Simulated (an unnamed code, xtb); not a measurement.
Isomers of C3H7ClSi in order of energy

3 gas-phase structures of C3H7ClSi, from a drawn sample of its isomers (lower ones may exist). Each was relaxed with GFN2-xTB:

A. `[SiH3][C@@H]1C[C@@H]1Cl`, a singlet
B. `[SiH3][C@@H]1C[C@H]1Cl`, a singlet
C. `[SiH3]C1(Cl)CC1`, a singlet

Q: Make a reasoned guess at their ranking by r2SCAN-D4/def2-SVP//GFN2-xTB single-point energy.

A: Calculated order at r2SCAN-D4/def2-SVP//GFN2-xTB: A (0.0), C (0.3), B (0.4) kcal/mol. Less than 1 kcal/mol parts A and C; C and B, so the order within those pairs means little.

Energies above the lowest of each column, in kcal/mol; the last columns are at r2SCAN-D4/def2-SVP geometries:

```json
{"structure": "A", "GFN2-xTB": "0.6", "HF/STO-3G": "1.1", "r2SCAN-D4/def2-SVP//GFN2-xTB": "0.0", "r2SCAN-D4/def2-SVP": "0.0", "CCSD(T)/def2-SVP + ΔMP2/def2-TZVPP": "0.1"}
{"structure": "C", "GFN2-xTB": "0.0", "HF/STO-3G": "0.0", "r2SCAN-D4/def2-SVP//GFN2-xTB": "0.3", "r2SCAN-D4/def2-SVP": "0.5", "CCSD(T)/def2-SVP + ΔMP2/def2-TZVPP": "0.0"}
{"structure": "B", "GFN2-xTB": "1.1", "HF/STO-3G": "0.3", "r2SCAN-D4/def2-SVP//GFN2-xTB": "0.4", "r2SCAN-D4/def2-SVP": "0.7", "CCSD(T)/def2-SVP + ΔMP2/def2-TZVPP": "0.0"}
```

CCSD(T)/def2-SVP + ΔMP2/def2-TZVPP has A and B and C within 1 kcal/mol of each other at the bottom, and every level picks one of them. CCSD(T)/def2-SVP + ΔMP2/def2-TZVPP orders those it was run on as C (0.0), B (0.0), A (0.1) kcal/mol. Less than 1 kcal/mol parts C and B; B and A, so the order within those pairs means little. ΔMP2 is the change of the MP2 energy from the smaller to the larger basis.

Programs: unnamed code, xtb 6.7.1.

Wall-clock times with 12 atoms in the input: unnamed code (15 runs), 0.12 to 11 s each. They ran on 2 threads of Intel Xeon 6975P-C (Granite Rapids). The times give a sense of scale. The hosts were shared, so the times are rough. The unnamed code was a development build.
